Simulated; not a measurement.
`[CH3][In]([SiH3])[Cl]` + `CN[SiH2]O` → `CN([SiH3])[SiH2]O` + `[CH3][InH][Cl]`  (cleavage of the Si–In bond)

Computed with an electronic-structure code on PBE0-D4/def2-TZVP structures; ΔE is electronic, products minus reactants. CBS: MP2 limit from def2 TZ/QZ plus the TZ coupled-cluster correction, frozen cores. DFT in def2-TZVPP. B3LYP here is the variant with VWN-RPA as its local correlation; programs differ in this. def2 core potentials past Kr. For In outer-core shells are correlated without core-valence functions, which leaves a few kJ/mol of doubt a bond. One conformer a species, not always the lowest.

Question: Is it downhill or uphill in electronic energy at CCSD(T)/CBS, and by how much? (Estimate.)

Answer: The calculation gave: Downhill: ΔE = -16.0 kJ/mol.

Question: What do these levels give: PBE, PBE0, B3LYP, HF/def2-TZVPP, MP2/def2-TZVPP, SCS-MP2/def2-QZVPP? (Best estimate.)

Answer: Computed: PBE 4.0, PBE0 -1.9, B3LYP -6.2, HF/def2-TZVPP -22.9, MP2/def2-TZVPP -21.0, SCS-MP2/def2-QZVPP -22.1 kJ/mol.

Largest T1 diagnostic among the species: 0.012.

From PBE to PBE0 (25 % exact exchange), in def2-TZVPP and without D4, ΔE moves by −5.9 kJ/mol. The D4 term adds −8.5 kJ/mol with B3LYP and −4.5 kJ/mol with PBE0; it sums over pairs of atoms, weighted by their polarisabilities, and B3LYP, whose exchange is more repulsive, gets the larger term.

Wall-clock times of runs on species here (7 to 14 atoms): PBE0-D4/def2-TZVPP single point (4 runs), 2.8 to 10 s each on 2 to 4 threads, plus one NVIDIA H100 GPU for one of the runs; PBE0-D4/def2-TZVP vibrational analysis (3 runs), 69 s to 2.4 min each on 2 to 4 threads. They ran on AMD EPYC 7R13 or Arm Neoverse V2 (where recorded). Some hosts and some GPUs were shared with other jobs. The program was a development build.
